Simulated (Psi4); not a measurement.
H8Ga2N2, charge -1, doublet, at a GFN2-xTB geometry of the parent state (such geometries of metal compounds can be far from the true shape) (a state made from the parent by changing its charge; the spin is typed, not shown lowest) (a gas-phase anion, which may not be bound at this level); R2SCAN/STO-3G run with Psi4.

Here is a job for Psi4.
```
memory 2 GB

molecule mol {
-1 2
  Ga    1.433257   -0.049141   -0.012427
  Ga   -1.433306    0.049058    0.004694
  N     0.048927    1.428563   -0.001842
  H     0.065426    2.051404   -0.811816
  H     0.074824    2.042069    0.815184
  H     2.195824   -0.060525    1.328230
  H     2.146227   -0.088494   -1.379180
  N    -0.048752   -1.428266    0.029461
  H    -0.075434   -2.068357   -0.766675
  H    -0.064204   -2.024080    0.859737
  H    -2.178815    0.089336    1.354358
  H    -2.163554    0.059145   -1.353439
}

set basis sto-3g
set reference uks

energy('r2scan')
print_variables()
```

It wrote (shortened):

```
   => Loading Basis Set <=

    Name: STO-3G
    Role: ORBITAL
    Keyword: BASIS

         ---------------------------------------------------------
                                   SCF
               by Justin Turney, Rob Parrish, Andy Simmonett
                          and Daniel G. A. Smith
                              UKS Reference
         ---------------------------------------------------------

  ==> Geometry <==

    Molecular point group: c1
    Full point group: C1

    Geometry (in Angstrom), charge = -1, multiplicity = 2:

       Center              X                  Y                   Z               Mass
    ------------   -----------------  -----------------  -----------------  -----------------
         GA           1.433260625316    -0.049134905167    -0.011854963747    68.925573500000
         GA          -1.433302374684     0.049064094833     0.005266036253    68.925573500000
         N            0.048930625316     1.428569094833    -0.001269963747    14.003074004430
         H            0.065429625316     2.051410094833    -0.811243963747     1.007825032230
         H            0.074827625316     2.042075094833     0.815756036253     1.007825032230
         H            2.195827625316    -0.060518905167     1.328802036253     1.007825032230
         H            2.146230625316    -0.088487905167    -1.378607963747     1.007825032230
         N           -0.048748374684    -1.428259905167     0.030033036253    14.003074004430
         H           -0.075430374684    -2.068350905167    -0.766102963747     1.007825032230
         H           -0.064200374684    -2.024073905167     0.860309036253     1.007825032230
         H           -2.178811374684     0.089342094833     1.354930036253     1.007825032230
         H           -2.163550374684     0.059151094833    -1.352866963747     1.007825032230

  Running in c1 symmetry.

  Rotational constants: A =      0.20023  B =      0.05392  C =      0.04475 [cm^-1]
  Rotational constants: A =   6002.86640  B =   1616.57613  C =   1341.67309 [MHz]
  Nuclear repulsion =  555.992654160215920

  Charge       = -1
  Multiplicity = 2
  Electrons    = 85
  Nalpha       = 43
  Nbeta        = 42

  ==> Algorithm <==

  SCF Algorithm Type is DF.
  DIIS enabled.
  MOM disabled.
  Fractional occupation disabled.
  Guess Type is SAD.
  Energy threshold   = 1.00e-06
  Density threshold  = 1.00e-06
  Integral threshold = 1.00e-12

  ==> Primary Basis <==

  Basis Set: STO-3G
    Blend: STO-3G
    Number of shells: 30
    Number of basis functions: 54
    Number of Cartesian functions: 56
    Spherical Harmonics?: true
    Max angular momentum: 2

  ==> DFT Potential <==

   => LibXC <=

    Version 7.1.2
    S. Lehtola, C. Steigemann, M. J. T. Oliveira, and M. A. L. Marques,  SoftwareX 7, 1–5 (2018) (10.1016/j.softx.2017.11.002)

   => Composite Functional: R2SCAN <=

    r2SCAN Meta-GGA XC Functional  (0.1021/acs.jpclett.0c02405)
    J. W. Furness, A. D. Kaplan, J. Ning, J. P. Perdew, J. Sun  J. Phys. Chem. Lett.  11, 8208–8215, 2020

    Deriv               =              1
    GGA                 =           TRUE
    Meta                =           TRUE

    Exchange Hybrid     =          FALSE
    MP2 Hybrid          =          FALSE

   => Exchange Functionals <=

    1.0000   XC_MGGA_X_R2SCAN

   => Correlation Functionals <=

    1.0000   XC_MGGA_C_R2SCAN

   => LibXC Density Thresholds  <==

    XC_MGGA_C_R2SCAN:  1.00E-15
    XC_MGGA_X_R2SCAN:  1.00E-11

   => Molecular Quadrature <=

    Radial Scheme          =       TREUTLER
    Pruning Scheme         =           NONE
    Nuclear Scheme         =       TREUTLER

    Blocking Scheme        =         OCTREE
    BS radius alpha        =              1
    Pruning alpha          =              1
    Radial Points          =             75
    Spherical Points       =            302
    Total Points           =         254448
    Total Blocks           =           1944
    Max Points             =            256
[...]
   @DF-UKS iter   4: -3917.02662383771531    1.53771e-01   1.10354e-02 ADIIS/DIIS
   @DF-UKS iter   5: -3917.10488715349175   -7.82633e-02   8.76895e-03 ADIIS/DIIS
   @DF-UKS iter   6: -3917.04278783929067    6.20993e-02   9.71942e-03 ADIIS/DIIS
   @DF-UKS iter   7: -3917.23154369241001   -1.88756e-01   5.41640e-03 ADIIS/DIIS
   @DF-UKS iter   8: -3917.24582667365075   -1.42830e-02   4.94801e-03 ADIIS/DIIS
   @DF-UKS iter   9: -3917.28393353343790   -3.81069e-02   3.47782e-03 ADIIS/DIIS
   @DF-UKS iter  10: -3917.30709783516340   -2.31643e-02   1.91684e-03 ADIIS/DIIS
   @DF-UKS iter  11: -3917.30942163105283   -2.32380e-03   1.64438e-03 ADIIS/DIIS
   @DF-UKS iter  12: -3917.31557434723845   -6.15272e-03   3.21193e-04 ADIIS/DIIS
   @DF-UKS iter  13: -3917.31535193067884    2.22417e-04   4.55947e-04 ADIIS/DIIS
   @DF-UKS iter  14: -3917.31581981335512   -4.67883e-04   1.11498e-04 ADIIS/DIIS
   @DF-UKS iter  15: -3917.31584937785829   -2.95645e-05   5.15309e-05 DIIS
   @DF-UKS iter  16: -3917.31585761996530   -8.24211e-06   1.01739e-05 DIIS
   @DF-UKS iter  17: -3917.31585793009936   -3.10134e-07   2.96983e-06 DIIS
   @DF-UKS iter  18: -3917.31585794324928   -1.31499e-08   1.82436e-06 DIIS
   @DF-UKS iter  19: -3917.31585795164710   -8.39782e-09   8.12099e-07 DIIS
  Energy and wave function converged.

  ==> Post-Iterations <==

   Electrons on quadrature grid:
      Nalpha   =   42.9999176665 ; deviation = -8.233e-05
      Nbeta    =   41.9999397725 ; deviation = -6.023e-05
      Ntotal   =   84.9998574390 ; deviation = -1.426e-04

   @Spin Contamination Metric:   2.876649194E-03
   @S^2 Expected:                7.500000000E-01
   @S^2 Observed:                7.528766492E-01
   @S   Expected:                5.000000000E-01
   @S   Observed:                5.000000000E-01

    Orbital Energies [Eh]
    ---------------------

    Alpha Occupied:

[...]
      43A      0.342225

    Alpha Virtual:

[...]
    Beta Occupied:

[...]
    Beta Virtual:

[...]
    Final Occupation by Irrep:
              A
    DOCC [    42 ]
    SOCC [     1 ]
    NA   [    43 ]
    NB   [    42 ]

  @DF-UKS Final Energy: -3917.31585795164710

   => Energetics <=

    Nuclear Repulsion Energy =            555.9926541602159205
    One-Electron Energy =               -6606.6338473204723414
    Two-Electron Energy =                2301.3196200318825504
    DFT Exchange-Correlation Energy =    -167.9942848232736878
    Empirical Dispersion Energy =           0.0000000000000000
    VV10 Nonlocal Energy =                  0.0000000000000000
    Total Energy =                      -3917.3158579516471036

  UHF NO Occupations:
  HONO-2 :   41  A 1.9998108
  HONO-1 :   42  A 1.9991951
  HONO-0 :   43  A 1.0000000
  LUNO+0 :   44  A 0.0008049
  LUNO+1 :   45  A 0.0001892
  LUNO+2 :   46  A 0.0001375
  LUNO+3 :   47  A 0.0001322

Computation Completed

Properties will be evaluated at   0.000000,   0.000000,   0.000000 [a0]

Properties computed using the SCF density matrix

 Multipole Moments:

 ------------------------------------------------------------------------------------
     Multipole            Electronic (a.u.)      Nuclear  (a.u.)        Total (a.u.)
 ------------------------------------------------------------------------------------

 L = 1.  Multiply by 2.5417464519 to convert [e a0] to [Debye]
 Dipole X            :         -0.0003294            0.0005755            0.0002461
 Dipole Y            :         -0.0005740            0.0009750            0.0004010
 Dipole Z            :         -0.0552604            0.0908203            0.0355599
 Magnitude           :                                                    0.0355630

 ------------------------------------------------------------------------------------

  Variable Map:
  ----------------------------------------------------------------------------
[...]
  Array Variable Map:
  ----------------------------------------------------------------------------
[...]
[...]
```
